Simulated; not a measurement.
Reactions of CH5AsO, SMILES `OC[AsH2]`.

Calculated with an electronic-structure code (gas phase, PBE0-D4/def2-TZVP geometries, no zero-point term in ΔE). CCSD(T)/CBS adds triple-zeta CCSD(T) − MP2 to the extrapolated MP2 energy (def2 sets, frozen cores). This one scheme is used for every species. For As outer-core shells are correlated without core-valence functions, which leaves a few kJ/mol of doubt a bond. Scalar relativity is left out up to krypton. One conformer a species, not always the lowest.

Q: Order these by ΔE at CCSD(T)/CBS, lowest first. (Best estimate.)
A. `OC[AsH2]` + CH₃NH₂ → `CNC[AsH2]` + H₂O
B. `OC[AsH2]` + `B[SiH]1BO1` → `B[AsH]CO` + `B1O[SiH2]1`
C. `OC[AsH2]` → `CO[AsH2]`
D. `OC[AsH2]` + `C[SiH3]` → `[SiH3]CC[AsH2]` + H₂O
E. `OC[AsH2]` + `N[SiH](C=O)CO` → `N[SiH]([AsH2])C=O` + `OCCO`
F. `OC[AsH2]` + `F[B]([AlH2])[SiH3]` → `F[B]([SiH3])[AlH][AsH2]` + CH₃OH

A: F (-25.7 kcal/mol), E (-17.1 kcal/mol), D (-13.6 kcal/mol), A (-9.6 kcal/mol), B (-7.6 kcal/mol), C (-2.9 kcal/mol).

Largest T1 diagnostic: 0.021, for `B[SiH]1BO1`.

Wall times of runs on species here: PBE0-D4/def2-TZVP vibrational analysis (12 runs), 0.8 s to 5.1 min each. They ran on 2 to 4 threads of Arm Neoverse V1 or Arm Neoverse V2 (where recorded). Some shared hosts; development build.
